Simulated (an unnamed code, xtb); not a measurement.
One start relaxed at several levels (xtb for GFN2-xTB, else the unnamed code in def2-SVP; the unnamed code runs restricted): Si(Me)2(NMe2)2, start shape: square planar, trans C/N, C/N.

```xyz
27

C      1.6565    -0.3419    -1.2261
N      1.0955    -0.6085     0.0713
C      2.1136    -0.8234     1.0691
Si    -0.5448    -0.3109     0.5237
C     -0.4440    -1.7157     1.8132
C     -2.3520     0.0170     1.0222
N     -0.6364     0.9670    -0.6492
C      0.4488     1.9049    -0.8071
C     -1.4972     0.9352    -1.8054
H      2.2889     0.5561    -1.2165
H      2.2809    -1.1841    -1.5461
H      0.8642    -0.2017    -1.9535
H      2.7515    -1.6663     0.7821
H      2.7518     0.0612     1.1865
H      1.6496    -1.0436     2.0250
H     -1.2760    -1.6978     2.5091
H      0.4752    -1.6672     2.3891
H     -0.4585    -2.6804     1.3143
H     -2.4355     0.7980     1.7703
H     -2.9495     0.3146     0.1669
H     -2.8006    -0.8816     1.4331
H      1.0762     1.6588    -1.6720
H      0.0538     2.9151    -0.9520
H      1.0694     1.8972     0.0836
H     -0.9602     0.6033    -2.7031
H     -2.3269     0.2580    -1.6282
H     -1.8943     1.9367    -2.0003
```
Charge 0, spin multiplicity 1.

Bonds are judged by distance (1.2 times the sum of covalent radii, 1.32 for bridging hydrogen, 1.5 where pieces are held stiffly; atoms across a flat four-ring of two O, N, S or halogen bridges, and doubly bridged s-block atoms, are not joined).

| level | first stationary point | lowering from it (kcal/mol) | final structure | point group | C–N bonds (Å) | C–Si bonds (Å) | N–Si bonds (Å) | lowest mode (cm⁻¹) | rough cost (core-s, shared machine) |
|---|---|---|---|---|---|---|---|---|---|
| GFN2-xTB | minimum | 0.0 | same bonds, tetrahedral | C1 | 1.440 to 1.443 | 1.910 to 1.911 | 1.732 to 1.733 | 40 | - |
| PBE | minimum | 0.0 | same bonds, tetrahedral | C2 | 1.447 to 1.450 | 1.895 | 1.763 | 46 | 2000 |
| B3LYP (VWN5) | minimum | 0.0 | same bonds, tetrahedral | C2 | 1.448 to 1.451 | 1.891 | 1.754 | 44 | 5000 |
